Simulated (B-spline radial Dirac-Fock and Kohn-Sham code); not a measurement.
# Ionisation of each subshell: Bk⁵⁺

System: the Bk⁵⁺ ion in the configuration [Rn] 5f6; nuclear rms radius 5.8153 fm (A = 247).

Calculated with a radial B-spline solver, using multi-electron Dirac-Fock with separately optimised hole states, Breit and Lamb-shift corrections added in first order. Correlation and solid-state effects are left out. Energies are counted from the vacuum level.

All terms are in eV, carry their sign (relaxation lowers the binding energy) and add up to the binding energy; ⟨r⟩ is the mean radius of the orbital in the initial state.

```csv
subshell,−ε (Koopmans),relaxation,Breit,self-energy,vacuum polarisation,binding energy,⟨r⟩ (bohr)
1s,132619.9,-108.52,-578.43,-424.87,115.01,131623.1,0.013
2s,25532.5,-64.41,-73.82,-72.10,19.00,25341.2,0.052
2p1/2,24643.6,-70.67,-122.31,-8.29,2.71,24445.1,0.042
2p3/2,19642.4,-63.44,-62.39,-6.70,-0.55,19509.3,0.053
3s,6693.4,-36.24,-14.92,-16.95,4.49,6629.8,0.136
3p1/2,6288.1,-38.00,-25.10,-2.40,0.71,6223.3,0.127
3p3/2,5108.8,-34.02,-11.93,-1.81,-0.17,5060.9,0.147
3d3/2,4478.8,-37.95,-10.83,1.03,-0.20,4430.9,0.126
3d5/2,4248.8,-36.68,-7.16,0.46,-0.18,4205.2,0.132
4s,1854.2,-16.69,-3.51,-4.60,1.23,1830.6,0.293
4p1/2,1667.1,-16.92,-6.05,-0.56,0.18,1643.8,0.291
4p3/2,1347.7,-14.85,-2.43,-0.41,-0.06,1329.9,0.327
4d3/2,1051.7,-15.26,-1.87,0.32,-0.06,1034.8,0.322
4d5/2,993.8,-14.66,-0.97,0.18,-0.06,978.2,0.333
4f5/2,603.5,-15.74,-0.09,0.29,-0.05,587.9,0.318
4f7/2,588.0,-15.42,0.31,0.24,-0.05,573.0,0.324
5s,487.5,-6.36,-0.80,-1.18,0.32,479.5,0.605
5p1/2,409.4,-6.09,-1.36,-0.11,0.04,401.9,0.625
5p3/2,329.3,-5.04,-0.44,-0.07,-0.02,323.7,0.700
5d3/2,211.3,-4.35,-0.24,0.10,-0.02,206.8,0.770
5d5/2,199.0,-4.06,-0.05,0.06,-0.02,194.9,0.797
5f,72.71,-2.28,0.13,0.05,-0.01,70.61,1.075
6s,125.0,-1.07,-0.16,-0.26,0.07,123.6,1.296
6p1/2,97.85,-0.94,-0.25,-0.02,0.01,96.64,1.402
6p3/2,81.73,-0.63,-0.07,0.00,-0.01,81.02,1.589
```

For the deepest level, K (1s), the Breit terms make up -0.439 % of the binding energy, QED -0.235 % and orbital relaxation -0.082 %.

Spin-orbit splittings: 2p 4935.8 eV, 3p 1162.4 eV, 3d 225.6 eV, 4p 313.9 eV, 4d 56.61 eV, 4f 14.89 eV, 5p 78.21 eV, 5d 11.92 eV.

Going to the tabulated ground configuration of the next ion removes an electron from O6,7 (5f), computed at 70.61 eV. NIST lists 70.1 ± 2 eV as the ionisation energy of this species (theoretical), -0.51 eV from the computed value, within the stated uncertainty.
